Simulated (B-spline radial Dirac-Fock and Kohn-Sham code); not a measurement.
# M3 emission of Ac⁴⁺

System: Ac⁴⁺ in the configuration [Xe] 4f14 5d10 6s2 6p5.

The run's input, task.json:

```json
{"items": [{
  "Z": 89,
  "q": 4,
  "cfg": [[1, 0, 2], [2, 0, 2], [2, 1, 6], [3, 0, 2], [3, 1, 6], [3, 2, 10], [4, 0, 2], [4, 1, 6], [4, 2, 10], [4, 3, 14], [5, 0, 2], [5, 1, 6], [5, 2, 10], [6, 0, 2], [6, 1, 5]],
  "A": 227,
  "rrms": 5.6697,
  "do": ["binding", "quiet", "decay"],
  "holes": ["K", "L1", "L2", "L3", "M1", "M2", "M3", "M4", "M5", "N1", "N2", "N3", "N4", "N5", "N6", "N7"]
}]}
```

Launch: `python xray_run.py task.json out`

Method: a relativistic independent-particle model: LDA orbitals of the hole state, radiative multipoles to third order, Auger rates from the Coulomb interaction with a continuum orbital, Dirac-Fock energies. Computed with a radial finite-basis atomic code.

```tsv
line	multipole	energy (eV)	rate (s⁻¹)	share (%)
M3-M4	E1	550.9	2.29e+11	0.133
M3-M5	E1	701.4	4.52e+12	2.62
M3-N1	E1	2646.6	2.60e+13	15.1
M3-N2	E2	2801.5	8.42e+10	0.0489
M3-N3	E2	2992.8	7.08e+10	0.0411
M3-N4	E1	3241.9	1.28e+13	7.40
Mγ	E1	3277.4	9.67e+13	56.1
M3-N6	E2	3606.1	2.14e+11	0.124
M3-N7	E2	3614.7	1.27e+12	0.736
M3-O1	E1	3644.5	6.42e+12	3.73
M3-O4	E1	3839.2	2.59e+12	1.50
M3-O5	E1	3845.4	2.00e+13	11.6
M3-P1	E1	3885.6	1.38e+12	0.802
```

The listed lines hold 100.0 % of the radiative rate. The radiative width is 0.113 eV in the length form and 0.113 eV in the velocity form; the two differ because the transition energies are not eigenvalue differences of the potential that gave the orbitals.
